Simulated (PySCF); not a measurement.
## Polarisability and C₆ of Ra⁺ (radium, charge +1)

[Rn] 7s1, 2S determinant. All numbers are calculated (PySCF 2.14, the spin-free X2C one-electron Hamiltonian (Gaussian nucleus), in aug-cc-pVDZ-X2C). Coupled (time-dependent) response in atomic units; α is the mean over directions. A double-zeta set is small for polarisabilities.

```
 method  mean α (bohr³)  C₆ (like pair)  S(−4)
 PBEsol           114.5            1320   8458
r2SCAN0           119.6            1421   8937
```

S(−4) is the Cauchy moment in α(ω) = α(0) + S(−4) ω² + …

α(iu) at r2SCAN0:

| u (hartree) | α(iu) (bohr³) |
| --- | --- |
| 0 | 119.6 |
| 0.0500 | 101.1 |
| 0.100 | 70.81 |
| 0.200 | 36.57 |
| 0.300 | 23.57 |
| 0.500 | 13.73 |
| 0.750 | 8.643 |
| 1.00 | 5.911 |
| 1.50 | 3.174 |
| 2.00 | 1.939 |
| 3.00 | 0.9222 |
| 5.00 | 0.3458 |

A single London oscillator, α(iu) = α/(1 + u²/ω²), gives C₆ = (3/4) ω α². Matching the computed C₆ needs ω = 4 × 1421 / (3 × 119.6²) = 0.132 hartree.

For an ion, C₆ is the dispersion term alone; charge-induced terms of lower order in 1/R come first.

Spin-orbit coupling, which splits the p, d and f shells strongly at this Z, is absent.
